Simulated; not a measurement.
Reaction (substitution at a C–In bond): `C#[C][InH][NH2]` + ethanol → `C#COCC` + `[NH2][InH2]`

Isolated molecules relaxed with PBE0-D4/def2-TZVP; ΔE leaves out vibrations. CCSD(T)/CBS adds triple-zeta CCSD(T) − MP2 to the extrapolated MP2 energy (def2 sets, frozen cores). DFT in def2-TZVPP. B3LYP here is the variant with VWN-RPA as its local correlation; programs differ in this. Elements past krypton have def2 core potentials. For In outer-core shells are correlated without core-valence functions, which leaves a few kJ/mol of doubt a bond. One conformer a species, not always the lowest.

```csv
level,ΔE (kJ/mol),difference from CCSD(T)/CBS
PBE0-D4,92.1,-25.1
B3LYP-D4,92.4,-24.8
ωB97X-V,98.4,-18.8
ωB97M-V,101.8,-15.4
B2PLYP,105.0,-12.2
HF/def2-TZVPP,109.1,-8.1
SCS-MP2/def2-TZVPP,119.5,2.3
HF/def2-QZVPP,109.4,-7.8
MP2/CBS(def2),121.8,4.6
CCSD/CBS(def2),117.5,0.3
CCSD(T)/CBS,117.2,0
```

Largest T1 diagnostic among the species: 0.016.

From PBE to PBE0 (25 % exact exchange), in def2-TZVPP and without D4, ΔE moves by +6.3 kJ/mol. In def2-TZVPP, CCSD(T) changes the Hartree–Fock value by +6.9 kJ/mol (the triples alone add −0.3 kJ/mol) and MP2 changes it by +11.5 kJ/mol.

CCSD(T)/CBS has its own doubt, a few kJ/mol and more with outer-core shells, so smaller differences from it don't rank the levels.

Wall-clock times of runs on species here (6 to 11 atoms): PBE0-D4/def2-TZVPP single point (4 runs), 1.2 to 3.1 s each on 2 to 4 threads; PBE0-D4/def2-TZVP vibrational analysis (3 runs), 35 s to 2.3 min each on 2 threads. They ran on Arm Neoverse V1 or Intel Xeon 6975P-C (where recorded). Some hosts were shared, and the program was a development build.
